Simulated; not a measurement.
Program: an electronic-structure code.

The input (input.yaml):

```yaml
crystal:
  lattice:
    - [6.62, 0.0, 0.0]
    - [-4.965, 8.599632, 0.0]
    - [0.0, 0.0, 5.27614]
  atoms:
    - { symbol: Sc, position: [-0.00048197, -0.00012665, -0.00343557] }
    - { symbol: Sc, position: [0.16656334, 0.22228312, 0.49835993] }
    - { symbol: Sc, position: [0.00032733, 0.3338774, -0.00139121] }
    - { symbol: Sc, position: [0.16664127, 0.55597462, 0.50115736] }
    - { symbol: Sc, position: [0.0014991, 0.66701069, 9.177e-05] }
    - { symbol: Sc, position: [0.16749108, 0.88850215, 0.49929329] }
    - { symbol: Sc, position: [0.49968148, -0.00062547, -0.00127887] }
    - { symbol: Sc, position: [0.6663653, 0.22185472, 0.50138023] }
    - { symbol: Sc, position: [0.50003781, 0.33333174, 0.00166645] }
    - { symbol: Sc, position: [0.66695768, 0.55584532, 0.50375709] }
    - { symbol: Sc, position: [0.49927045, 0.66718306, 0.00133404] }
    - { symbol: Sc, position: [0.665357, 0.88878252, 0.50004607] }
    - { symbol: H, position: [0.33231241, 0.77949099, 0.75204643] }
basis:
  ecutwfc: 420.0
kpoints:
  mp_grid: { grid: [3, 2, 3] }
hamiltonian:
  xc: pbe
scf:
  occupations: { method: gaussian, width: 0.05 }
  lower_state_search: "off"
  max_iter: 87
neb:
  images: 3
  f_tol: 0.05
  max_iterations: 8
  order_check: false
  spring: -5.0
  optimiser: fire
  final_atoms:
    - { symbol: Sc, position: [-0.00194097, -0.00067815, 0.00535133] }
    - { symbol: Sc, position: [0.16528079, 0.22178094, 0.50222364] }
    - { symbol: Sc, position: [-0.00080382, 0.33342209, 0.0018562] }
    - { symbol: Sc, position: [0.16545449, 0.55549872, 0.49872713] }
    - { symbol: Sc, position: [-4.073e-05, 0.66626684, -0.00072237] }
    - { symbol: Sc, position: [0.16591028, 0.88802823, 0.50188041] }
    - { symbol: Sc, position: [0.49847749, -0.00103704, 0.00089116] }
    - { symbol: Sc, position: [0.66498906, 0.22107271, 0.49757822] }
    - { symbol: Sc, position: [0.49867837, 0.33253216, -0.00278918] }
    - { symbol: Sc, position: [0.66585599, 0.55509939, 0.49438371] }
    - { symbol: Sc, position: [0.49808173, 0.66642295, -0.00209811] }
    - { symbol: Sc, position: [0.66402088, 0.88807785, 0.50043981] }
    - { symbol: H, position: [0.33162834, 0.77714926, 1.24979588] }
```

Command:

```bash
$ dft run input.yaml --threads 2 --pin off --max-ram 5120MiB --backend cpu --events-out ev --progress --plain --runs-dir out
```

Question: What happens when this is run?

Answer: The program refused the input.

```
Error: invalid value for `neb.spring`: must be finite and > 0; got -5 eV/Å²
```

Run time: the PBE path search behind this (13 atoms in its input) lasted 0.03 s of wall time on 2 threads of Intel Xeon at 2.6 GHz (Ice Lake). The host was shared with other jobs. The program was a development build.
